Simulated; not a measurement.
Ionisation ladder of lanthanum, from La22+ to La43+. Each ion is in the ground configuration listed by NIST, and IE = E(next ion) - E(this ion). Calculated with a radial shooting solver on a logarithmic mesh with Libxc functionals: non-relativistic Kohn-Sham, TPSS, spin-polarised, spherical densities, point nucleus; open shells are filled with parallel spins first (spin-orbit coupling, left out, can overturn this in heavy ions); meta-GGA in the generalised Kohn-Sham scheme; relativity is left out, which matters for an element this heavy.

[
 {"species": "La22+", "configuration": "[Ar] 3d10 4s2 4p5", "E (hartree)": "-8012.8680", "IE, Delta-SCF (eV)": "729.39", "<r> HOMO (bohr)": "0.630", "IE, NIST (eV)": "731", "kind": "theory", "error (eV)": "-1.6"},
 {"species": "La23+", "configuration": "[Ar] 3d10 4s2 4p4", "E (hartree)": "-7986.0633", "IE, Delta-SCF (eV)": "762.92", "<r> HOMO (bohr)": "0.625", "IE, NIST (eV)": "770", "kind": "theory", "error (eV)": "-7.1"},
 {"species": "La24+", "configuration": "[Ar] 3d10 4s2 4p3", "E (hartree)": "-7958.0263", "IE, Delta-SCF (eV)": "808.34", "<r> HOMO (bohr)": "0.619", "IE, NIST (eV)": "806", "kind": "theory", "error (eV)": "+2.3"},
 {"species": "La25+", "configuration": "[Ar] 3d10 4s2 4p2", "E (hartree)": "-7928.3203", "IE, Delta-SCF (eV)": "843.70", "<r> HOMO (bohr)": "0.613", "IE, NIST (eV)": "865", "kind": "theory", "error (eV)": "-21.3"},
 {"species": "La26+", "configuration": "[Ar] 3d10 4s2 4p1", "E (hartree)": "-7897.3150", "IE, Delta-SCF (eV)": "878.51", "<r> HOMO (bohr)": "0.608", "IE, NIST (eV)": "906", "kind": "theory", "error (eV)": "-27.5"},
 {"species": "La27+", "configuration": "[Ar] 3d10 4s2", "E (hartree)": "-7865.0303", "IE, Delta-SCF (eV)": "966.44", "<r> HOMO (bohr)": "0.601", "IE, NIST (eV)": "995", "kind": "theory", "error (eV)": "-28.6"},
 {"species": "La28+", "configuration": "[Ar] 3d10 4s1", "E (hartree)": "-7829.5142", "IE, Delta-SCF (eV)": "1006.2", "<r> HOMO (bohr)": "0.596", "IE, NIST (eV)": "1039.1", "kind": "semi-emp.", "error (eV)": "-32.8"},
 {"species": "La29+", "configuration": "[Ar] 3d10", "E (hartree)": "-7792.5352", "IE, Delta-SCF (eV)": "1809.5", "<r> HOMO (bohr)": "0.253", "IE, NIST (eV)": "1800", "kind": "theory", "error (eV)": "+9.5"},
 {"species": "La30+", "configuration": "[Ar] 3d9", "E (hartree)": "-7726.0364", "IE, Delta-SCF (eV)": "1895.7", "<r> HOMO (bohr)": "0.250", "IE, NIST (eV)": "1884", "kind": "theory", "error (eV)": "+11.7"},
 {"species": "La31+", "configuration": "[Ar] 3d8", "E (hartree)": "-7656.3701", "IE, Delta-SCF (eV)": "1983.0", "<r> HOMO (bohr)": "0.247", "IE, NIST (eV)": "1974", "kind": "theory", "error (eV)": "+9.0"},
 {"species": "La32+", "configuration": "[Ar] 3d7", "E (hartree)": "-7583.4947", "IE, Delta-SCF (eV)": "2071.4", "<r> HOMO (bohr)": "0.245", "IE, NIST (eV)": "2069", "kind": "theory", "error (eV)": "+2.4"},
 {"species": "La33+", "configuration": "[Ar] 3d6", "E (hartree)": "-7507.3720", "IE, Delta-SCF (eV)": "2160.6", "<r> HOMO (bohr)": "0.242", "IE, NIST (eV)": "2162", "kind": "theory", "error (eV)": "-1.4"},
 {"species": "La34+", "configuration": "[Ar] 3d5", "E (hartree)": "-7427.9711", "IE, Delta-SCF (eV)": "2278.6", "<r> HOMO (bohr)": "0.239", "IE, NIST (eV)": "2259", "kind": "theory", "error (eV)": "+19.6"},
 {"species": "La35+", "configuration": "[Ar] 3d4", "E (hartree)": "-7344.2331", "IE, Delta-SCF (eV)": "2372.7", "<r> HOMO (bohr)": "0.236", "IE, NIST (eV)": "2377", "kind": "theory", "error (eV)": "-4.3"},
 {"species": "La36+", "configuration": "[Ar] 3d3", "E (hartree)": "-7257.0382", "IE, Delta-SCF (eV)": "2467.8", "<r> HOMO (bohr)": "0.234", "IE, NIST (eV)": "2473", "kind": "theory", "error (eV)": "-5.2"},
 {"species": "La37+", "configuration": "[Ar] 3d2", "E (hartree)": "-7166.3471", "IE, Delta-SCF (eV)": "2563.9", "<r> HOMO (bohr)": "0.232", "IE, NIST (eV)": "2577", "kind": "theory", "error (eV)": "-13.1"},
 {"species": "La38+", "configuration": "[Ar] 3d1", "E (hartree)": "-7072.1244", "IE, Delta-SCF (eV)": "2660.8", "<r> HOMO (bohr)": "0.230", "IE, NIST (eV)": "2674", "kind": "theory", "error (eV)": "-13.2"},
 {"species": "La39+", "configuration": "[Ar]", "E (hartree)": "-6974.3415", "IE, Delta-SCF (eV)": "2931.5", "<r> HOMO (bohr)": "0.261", "IE, NIST (eV)": "2950", "kind": "theory", "error (eV)": "-18.5"},
 {"species": "La40+", "configuration": "[Ne] 3s2 3p5", "E (hartree)": "-6866.6124", "IE, Delta-SCF (eV)": "3015.3", "<r> HOMO (bohr)": "0.260", "IE, NIST (eV)": "3036", "kind": "theory", "error (eV)": "-20.7"},
 {"species": "La41+", "configuration": "[Ne] 3s2 3p4", "E (hartree)": "-6755.8033", "IE, Delta-SCF (eV)": "3097.6", "<r> HOMO (bohr)": "0.258", "IE, NIST (eV)": "3133", "kind": "theory", "error (eV)": "-35.4"},
 {"species": "La42+", "configuration": "[Ne] 3s2 3p3", "E (hartree)": "-6641.9695", "IE, Delta-SCF (eV)": "3209.8", "<r> HOMO (bohr)": "0.256", "IE, NIST (eV)": "3222", "kind": "theory", "error (eV)": "-12.2"},
 {"species": "La43+", "configuration": "[Ne] 3s2 3p2", "E (hartree)": "-6524.0132", "IE, Delta-SCF (eV)": "3296.1", "<r> HOMO (bohr)": "0.254", "IE, NIST (eV)": "3416", "kind": "theory", "error (eV)": "-119.9"}
]

Reference values: NIST Atomic Spectra Database (exp. = measured, semi-emp. = semi-empirical, theory = theoretical value adopted there). The ionisation energy per charge of the ion left behind rises most, in proportion, at La29+ ([Ar] 3d10), from 34.698 to 60.318 eV. Relativity is left out here, which matters for elements this heavy. Open shells are spherical and high-spin; term and fine-structure splittings are not resolved.

Cost: 23 timed runs behind this took 0.09 to 0.15 s of wall time each (median 0.12 s), on one thread (processor not recorded).
